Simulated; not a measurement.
Reactions of `BCl`.

Computed with an electronic-structure code on PBE0-D4/def2-TZVP structures; ΔE is electronic, products minus reactants. CBS: MP2 limit from def2 TZ/QZ plus the TZ coupled-cluster correction, frozen cores. This one scheme is used for every species. Functionals use def2-TZVPP. For As, Ga, Ge outer-core shells are correlated without core-valence functions, which leaves a few kJ/mol of doubt a bond. Scalar relativity is left out up to krypton. Each species was taken in one conformer, which may not be the lowest. Close contacts that the SMILES don't draw, and that count in the energies: O···B 1.76 Å in `BC(C)CO`.

```csv
reaction,CCSD(T)/CBS(def2) (kJ/mol)
`BCl` + `CC(C)CO` → `BC(C)CO` + `CCl`,?
`BCl` + `[OH][Ga]([Cl])[O][SiH3]` → `B[O][Ga]([Cl])[O][SiH3]` + HCl,?
`BCl` + `BN(C)B(C)F` → `CB(F)BCl` + `BNC`,117
`BCl` + `CC(C)(O)F` → `CC(O)(F)BCl` + CH₄,-8
`BCl` + `[AsH3]` → `B[AsH2]` + HCl,71
`BCl` + `[NH2][GeH2][CH2]Cl` → `B[CH2][GeH2][NH2]` + Cl₂,173
```

(1) Fill in the missing values. (Best estimate.)

Largest T1 diagnostic: 0.014, for `B[AsH2]`.

## Answers

(1) The program gave: `BCl` + `CC(C)CO` → `BC(C)CO` + `CCl`: +126.8 kJ/mol; `BCl` + `[OH][Ga]([Cl])[O][SiH3]` → `B[O][Ga]([Cl])[O][SiH3]` + HCl: -36.7 kJ/mol.

Wall times of runs on species here: PBE0-D4/def2-TZVP vibrational analysis (12 runs), 1.5 s to 4.3 min each. They ran on 2 to 4 threads of various AMD EPYC and Arm Neoverse processors (where recorded), plus one NVIDIA H100 GPU for one of the runs. Some shared hosts and GPUs; development build.
